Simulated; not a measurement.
The numbers below are computed, except where a source is named.
Valence configurations of neutral hassium (all share [Rn]). Code: a radial shooting solver on a logarithmic mesh with Libxc functionals. Model: Dirac Kohn-Sham, PBE, spin-unpolarised, spherical densities, finite nucleus; open shells are shared between the two j in proportion to 2j + 1; Fermi nuclear charge, rms radius 5.97 fm (estimated from 0.836 A^(1/3) + 0.57 fm). Energies are relative to 5f14 6d6 7s2; eigenvalues in eV.

valence,E (eV),e(5f5/2),e(5f7/2),e(6d3/2),e(6d5/2),e(7p1/2)
5f14 6d6 7s2,0.000,-44.850,-40.362,-6.407,-4.490,-
5f14 6d6.5 7s1.5,1.276,-44.158,-39.671,-5.999,-4.129,-
5f14 6d7 7s1,2.631,-43.509,-39.023,-5.620,-3.796,-
5f14 6d8,5.551,-42.343,-37.859,-4.952,-3.214,-
5f14 6d6 7s1 7p1,6.592,-46.890,-42.402,-8.243,-6.250,-3.609
5f13 6d7 7s2,39.454,-50.631,-46.008,-7.389,-5.242,-
5f13 6d8 7s1,41.460,-49.137,-44.516,-6.477,-4.428,-
5f13 6d6 7s2 7p1,45.032,-54.432,-49.806,-10.346,-8.026,-3.966
5f12 6d8 7s2,83.795,-56.463,-51.705,-8.369,-5.995,-
5f11 6d10 7s1,133.74,-60.579,-55.690,-8.211,-5.720,-

NIST lists [Rn] 5f14 6d6 7s2 as the ground configuration; this level of theory agrees among the configurations tried. The energies are those of spherical spin-averaged densities, not of single terms.

Timing: 10 timed runs behind this needed 0.2 to 0.22 s of wall time each (median 0.2 s), on one thread (processor not recorded).
